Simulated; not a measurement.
Results of a calculation; reference values are marked as such.
All-electron atom: the astatine ion At15+ in [Kr] 4d10 4f14 5s1 5p6 5d2 6s1 (not the ground configuration).

Level of theory: Dirac Kohn-Sham, XLYP, spin-unpolarised, spherical densities, finite nucleus; open shells fill j = l - 1/2 first; Fermi nuclear charge, rms radius 5.5391 fm (a radial shooting solver on a logarithmic mesh with Libxc functionals).

Energy parts (eV):
total: -621552.82
kinetic: 733141.69
electron-nucleus: -1559209.69
Hartree: 215566.33
exchange-correlation: -11051.15

Orbitals (lengths in bohr, moments of r in powers of bohr; <r^-3> diverges for s and p1/2):
orbital  occ.  eigenvalue (eV)      <r>  <r^-3>      <r^2>   <1/r>  small-component weight
1s1/2       2        -96000.01  0.01529       -  0.0003254   107.2                1.06e-01
2s1/2       2        -17645.27  0.06359       -   0.004854   26.67                2.46e-02
2p1/2       2        -16990.95  0.05195       -   0.003394   26.64                2.48e-02
2p3/2       4        -14389.92  0.06125   26580   0.004569   20.81                2.15e-02
3s1/2       2        -4535.884   0.1653       -    0.03139   9.772                8.35e-03
3p1/2       2        -4237.504   0.1559       -    0.02841   9.686                8.30e-03
3p3/2       4        -3650.649   0.1727    6378    0.03466   8.154                7.36e-03
3d3/2       4        -3161.784   0.1496    1125    0.02628   8.057                7.26e-03
3d5/2       6        -3038.260   0.1547   903.2    0.02797   7.724                7.01e-03
4s1/2       2        -1297.829   0.3624       -     0.1484   4.173                2.94e-03
4p1/2       2        -1166.352   0.3623       -     0.1495   4.066                2.84e-03
4p3/2       4        -1018.974   0.3969    1613     0.1789   3.539                2.48e-03
4d3/2       4        -804.9153   0.3977   262.0     0.1824   3.352                2.28e-03
4d5/2       6        -777.2781   0.4084   205.3     0.1921   3.237                2.19e-03
4f5/2       6        -497.8577   0.4077   47.73     0.1960   2.941                1.85e-03
4f7/2       8        -491.1709   0.4132   45.13     0.2011   2.898                1.82e-03
5s1/2       1        -468.6947   0.7547       -     0.6347   1.865                9.36e-04
5p1/2       2        -418.7889   0.7850       -     0.6889   1.771                8.66e-04
5p3/2       4        -383.1532   0.8481   396.8     0.8031   1.597                7.70e-04
5d3/2       2        -306.3680   0.9285   57.33     0.9685   1.430                6.44e-04
5d5/2       0        -300.3402   0.9472   45.35      1.007   1.396                6.25e-04
6s1/2       1        -235.2627    1.385       -      2.129  0.9936                3.86e-04

The highest occupied level is 6s1/2 at -235.26 eV. The configuration is held as typed, so some empty levels lie below it. The density falls to 0.001 e/bohr^3 at r = 2.36 bohr. Summed over all electrons, <r^2> = 15.84 bohr^2, which gives a Langevin (diamagnetic) susceptibility term of -12.5 x 10^-6 cm^3/mol.

Timing: the calculation behind this took 0.21 s on one thread (processor not recorded).
